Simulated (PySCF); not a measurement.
**Question.** What does the PBE0-D3(BJ)/def2-SVP structure of `CN[SiH2][SiH2]P` look like in three dimensions?

**Answer.** 
```
atom  x, y, z in Å
C1    -2.8741    0.5093    0.3665
N2    -1.5956    0.2066   -0.2327
Si3   -0.1397   -0.0923    0.6576
Si4    1.6655    0.0571   -0.8300
P5     3.5686   -0.4707    0.2934
H6    -3.4882    1.1367   -0.3009
H7    -3.4729   -0.3838    0.6321
H8    -2.7240    1.0852    1.2935
H9    -1.6623   -0.1820   -1.1667
H10   -0.0288    0.9480    1.7278
H11   -0.0544   -1.4249    1.3575
H12    1.8171    1.4604   -1.3271
H13    1.4287   -0.8242   -2.0204
H14    3.2202   -1.8510    0.4165
H15    4.3432   -0.6781   -0.8887
```

Orientation and origin are arbitrary. Atoms count from 1 in this order. Si4 (SiH2 silicon) is tetrahedral (angles from 107.3° to 112.8°). Si3 (SiH2 silicon) is distorted tetrahedral (angles from 106.2° to 116.0°). N2 (silicon-bound nitrogen) has angles 124.5°, 117.6° and 113.9°, sum 355.9°, 0.16 Å off the plane of its three neighbours. P5 (three-coordinate phosphorus) is pyramidal (angles 94.5°, 93.6° and 93.6°, sum 281.8°, 0.86 Å off the plane of its three neighbours).

Bonds between heavy atoms (Å): C1–N2 1.444, N2–Si3 1.732, Si3–Si4 2.344, Si4–P5 2.272.

The calculation used PBE0-D3(BJ)/def2-SVP geometry optimisation, gas phase (PySCF 2.14.0).

Point group: C1 (no symmetry element, even within 0.4 Å). Whether it is a minimum is left open (no frequencies). One conformer, not necessarily the lowest (C1–N2–Si3–Si4 -165°, N2–Si3–Si4–P5 -176°, Si3–Si4–P5–H 70° and 164°).

The run took 97 s on one thread, x86-64 server (shared host). This is the geometry optimisation.
